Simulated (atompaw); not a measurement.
**uranium: PAW (atompaw) pseudisation with PBE, scalar-relativistic reference atom.**

- Element: uranium
- Generator: atompaw 4.2.0.5
- Type: PAW
- Functional: PBE
- Relativity: scalar-relativistic
- Frozen core: [Xe] 4f14 5d10
- Valence charge: 14
- Reference configuration: 5f3 6s2 6p6 6d2 7s1 7p0
- Partial waves: 6s (bound): rc 2.75 bohr; 7s (bound): rc 3.00 bohr; 6p (bound): rc 2.35 bohr; 7p (bound, empty): rc 3.00 bohr; 6d (bound): rc 3.00 bohr; 6d channel at 3.55 Ry: rc 3.00 bohr; 5f (bound): rc 3.00 bohr; 5f channel at 0.2 Ry: rc 3.00 bohr
- Local potential: bessel scheme, radius 2.70 bohr
- Core correction: smooth core density matched at 2.80 bohr
- Augmentation charge: besselshape compensation charge, radius 2.45 bohr; PAW radius 3.00 bohr; waves and projectors: custom rrkj gramschmidtortho

Results:

```
Cutoffs needed                                           : 15 Ry and 25 Ry (the cutoffs (Ry, on a coarse ladder) from which the occupation-weighted sum of valence levels, in a spherical-Bessel basis at the reference potential, stays within 10 and 1 mRy of its value at 400 Ry)
Ghost test                                               : no extra level below or beside the all-electron valence levels (s, p, d, f tested) (spherical-Bessel basis up to 400 Ry, 20 bohr box)
Lowest eigenvalue of the overlap operator                : 0.07 (p channel)
Overlap eigenvalues printed by atompaw (projector basis) : 0.0514, 0.0979, 0.506, 2.26, 12.2, 14.4, 20.2, 116
Share of each valence orbital outside the PAW sphere     : 6s 1 %, 7s 79 %, 6p 5 %, 7p 96 %, 6d 53 %, 5f 5 %
```

Generation and tests took about 15 s on one core of a shared server CPU.
